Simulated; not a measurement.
Consider the ligand exchange at the Si–O bond: `O[SiH2]C[SiH2]Cl` + H–F → `F[SiH2]C[SiH2]Cl` + H₂O.

Calculated with an electronic-structure code (gas phase, PBE0-D4/def2-TZVP geometries, no zero-point term in ΔE). CCSD(T)/CBS is the MP2 limit (def2-TZVPP, def2-QZVPP) plus CCSD(T) − MP2 in def2-TZVPP, frozen cores. This one scheme is used for every species. Functionals use def2-TZVPP. Each species was taken in one conformer, which may not be the lowest.

| level | ΔE (kcal/mol) |
| --- | --- |
| PBE-D4 | -9.9 |
| ωB97X-V | -10.7 |
| PBE | -10.6 |
| r2SCAN | -10.9 |
| SCS-MP2/def2-TZVPP | -10.4 |
| HF/def2-QZVPP | -12.5 |
| SCS-MP2/def2-QZVPP | -10.7 |
| MP2/CBS(def2) | -10.0 |

What does CCSD(T)/CBS give? (Estimate.)

The calculation gave: -10.4 kcal/mol. The listed levels differ from it by 0.5, -0.3, -0.2, -0.5, 0.0, -2.1, -0.3, 0.4 kcal/mol.

Largest T1 diagnostic among the species: 0.010.

The D4 term adds +1.1 kcal/mol with B3LYP and +0.6 kcal/mol with PBE0; it sums over pairs of atoms, weighted by their polarisabilities, and B3LYP, whose exchange is more repulsive, gets the larger term. In def2-TZVPP, CCSD(T) changes the Hartree–Fock value by +2.0 kcal/mol (the triples alone add +0.3 kcal/mol) and MP2 changes it by +2.4 kcal/mol.

CCSD(T)/CBS has its own doubt, a few kJ/mol and more with outer-core shells, so smaller differences from it don't rank the levels.

B3LYP here is the variant with VWN-RPA as its local correlation; programs differ in this.

Wall times of runs on species here (2 to 12 atoms): CCSD(T)/def2-QZVPP single point (2 runs), 0.75 to 1.4 s each on 2 threads; CCSD(T)/def2-TZVPP single point (4 runs), 0.25 s to 4.1 min each on 2 to 4 threads. The processor was Arm Neoverse V2 (where recorded). Some hosts were shared, so the times are rough. The program was a development build.
